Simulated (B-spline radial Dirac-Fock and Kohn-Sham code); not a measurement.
These are calculated numbers from a radial B-spline solver; the model is independent-particle radiative and Coulomb Auger rates from relativistic LDA hole-state orbitals, with Dirac-Fock energies. Free neutral atoms.

Problem. Order these holes by natural width, smallest first.
A. Sg L3 (2p3/2)
B. Fm M5 (3d5/2)
C. K K (1s)
D. Br K (1s)
E. Gd M4 (3d3/2)

Solution. C (0.709 eV), E (1.02 eV), D (2.44 eV), B (4.67 eV), A (12.4 eV).
